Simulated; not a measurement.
Ideal-gas functions of `C[O][Ga][SH]` radical at 500 K and 1 bar, from a frequency run at PBE0-D4/def2-TZVP.

Molar mass 133.83 g/mol, point group Cs (symmetry number 1), electronic degeneracy 2, moments of inertia 42.005, 278.932, 317.764 u Å². Harmonic wavenumbers (cm⁻¹, unscaled): 22, 81, 93, 225, 238, 372, 562, 622, 1130, 1175, 1196, 1475, 1488, 1498, 2693, 3003, 3067, 3078.

Use S(trans) = R[1.5 ln M + 2.5 ln T − 1.1517]; rotational temperatures θ = 24.2544 K / I; S(rot) = R[ln(√π/σ · √(T³/θAθBθC)) + 1.5]; for each mode x = 1.438777 ν̃/T, S = R[x/(eˣ − 1) − ln(1 − e⁻ˣ)] and H = RT x/(eˣ − 1); 1 cm⁻¹ = 0.0119627 kJ/mol; R = 8.31446 J/(mol·K).

Q: By hand: the entropy, in J/(mol·K).

A: Translation 180.7. Rotation: θ = 0.5774, 0.087, 0.0763 K, giving 117.9. Vibration, mode by mode: 31.26, 20.44, 19.30, 12.07, 11.62, 8.13, 5.17, 4.50, 1.42, 1.28, 1.22, 0.63, 0.61, 0.60, 0.03, 0.01, 0.01, 0.01, in all 118.3. Electronic 5.8. Sum 422.7 J/(mol·K).

Q: By hand: H − E and G − E in kJ/mol, counted from the electronic energy.

A: Zero-point energy ½ × 22018 × 0.0119627 = 131.7; thermal vibration 25.0; translation, rotation and pV give 4 RT = 16.6. H − E = 173.3 kJ/mol, and G − E = 173.3 − 500 × 422.7/1000 = -38.1 kJ/mol.

Vibration gives 28 % of the entropy, 71.0 J/(mol·K) of it from the modes under 150 cm⁻¹: soft modes count most, and the harmonic formula is weakest for them. The sum counts one conformer and one mirror image; others add a mixing term.

Wall times of runs on this molecule (8 atoms): PBE0-D4/def2-TZVP relaxation, 52 s; PBE0-D4/def2-TZVP vibrational analysis, 1.9 min. They ran on 4 threads (processor not recorded). The program was a development build.
